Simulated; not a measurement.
Q: Species: Md LVII. Configuration: [Kr] 4d9. Method: scalar-relativistic Kohn-Sham, LDA (Slater exchange, VWN5 correlation), spin-polarised, spherical densities, finite nucleus; open shells are filled with parallel spins first (spin-orbit coupling, left out, can overturn this in heavy ions); Fermi nuclear charge, rms radius 5.89 fm (estimated from 0.836 A^(1/3) + 0.57 fm); computed with a radial shooting solver on a logarithmic mesh with Libxc functionals. Some entries of the table are withheld. Estimate them.

orbital,occ.,eigenvalue (eV),r(max) (bohr)
1s up,1,-149074.3,0.006782
1s down,1,-149074.2,0.006782
2s up,1,-31318.54,0.04157
2s down,1,-31316.99,0.04157
2p up,3,-25660.46,0.03660
2p down,3,-25659.05,0.03660
3s up,1,-10279.68,0.1182
3s down,1,-10278.63,0.1182
3p up,3,-8731.048,0.1232
3p down,3,-8729.916,0.1232
3d up,5,-7597.553,0.1010
3d down,5,-7596.095,0.1010
4s up,1,-4600.075,0.2537
4s down,1,-4596.853,0.2536
4p up,3,-4047.522,0.2717
4p down,3,-4044.376,0.2717
4d up,5,-3600.442,0.2683
4d down,4,-3597.265,0.2683
5s up,0,-2578.256,0.4610
5s down,0,-2576.645,0.4612
5p up,0,-2334.119,(1)
5p down,0,-2332.698,(2)

A: 
(1) 5p up r(max) (bohr): 0.4943
(2) 5p down r(max) (bohr): 0.4945

Run time: the calculation behind this took 0.2 s of wall time on one thread (processor not recorded).
